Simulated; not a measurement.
B4+, configuration 1s0.75 2s0.25 (fractional occupations, a model configuration).

All-electron calculation, scalar-relativistic Kohn-Sham, r2SCAN, spin-polarised, spherical densities, finite nucleus; open shells are filled with parallel spins first; meta-GGA in the generalised Kohn-Sham scheme; Fermi nuclear charge, rms radius 2.406 fm. Program: a radial shooting solver on a logarithmic mesh with Libxc functionals.

Energy parts (eV):
total: -277.813
kinetic: 277.932
electron-nucleus: -554.276
Hartree: 29.764
exchange-correlation: -31.233

Orbitals (lengths in bohr, moments of r in powers of bohr):
orbital  occ.  eigenvalue (eV)  <1/r>
1s up    0.75        -321.6487  5.050
2s up    0.25         -70.0698  1.145

The highest occupied level is 2s up at -70.070 eV. The electron density at the nucleus is 31.96 e/bohr^3 (large components only). Spin moment in Bohr magnetons: 1. The density falls to 0.001 e/bohr^3 at r = 2.04 bohr.

The run behind this needed 0.05 s of wall time on one thread (processor not recorded).
